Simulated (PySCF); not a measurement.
# NQR parameters of SMILES C[N+]#[C-]->[Pd]([Cl])([Cl])<-[C-]#[N+]C, C₄H₆Cl₂N₂Pd

Bonds: Pd1-Cl2 2.314 Å, Pd1-Cl3 2.314 Å, Pd1-C4 1.924 Å, Pd1-C10 1.923 Å, C4-N5 1.163 Å, N5-C6 1.406 Å, C10-N11 1.163 Å, N11-C12 1.406 Å. C6 carries H7, H8, H9; C12 carries H13, H14, H15.

Calculated values (PySCF 2.14 with density-fitted X2C routines): field gradients with picture change, PBE0/pcSseg-1 (x2c-TZVPall-2c with s functions decontracted on Pd), two-component X2C with spin–orbit coupling (screened-nuclear two-electron part), isolated molecule, finite nuclei, structure from PBE0-D3(BJ)/def2-SVP.

Quadrupole moments (barn): 105Pd 0.66, 35Cl -0.08165, 14N 0.02044. Density functionals give field gradients at transition metals only roughly, most of all for d10 centres.

(1) Give Vzz, the asymmetry η and eQq/h.

(2) Where would the pure NQR of 35Cl at Cl2/Cl3 lie?

(3) What do the heavy atoms' gradients become without picture change?

Results:

(1) 
| nucleus | atoms | Vzz (au) | η | eQq/h (MHz) |
| --- | --- | --- | --- | --- |
| 105Pd | Pd1 | -0.764 | 0.52 | -118.5 |
| 35Cl | Cl2/Cl3 | 2.486 | 0.15 | -47.7 |
| 14N | N5/N11 | 0.214 | 0.35 | 1.03 |

(2) I = 3/2: ν = ½|eQq/h|(1 + η²/3)^½ = 24 MHz, an estimate for the free molecule; solids mostly lie some per cent lower.

(3) 
```
atoms  with picture change  without
  Pd1               -0.764    0.417
```

Vzz in au. Without picture change the untransformed operator acts on decoupled orbitals, whose amplitude near the nucleus is too large, though p and d parts of opposite sign can make the total fall.

Cost: the PySCF run behind this (15 atoms in its input) took 7.2 min of wall time on one thread of Intel Xeon Platinum 8488C, with a peak memory of 1.9 GiB. The host was shared with other jobs, which can slow a run.
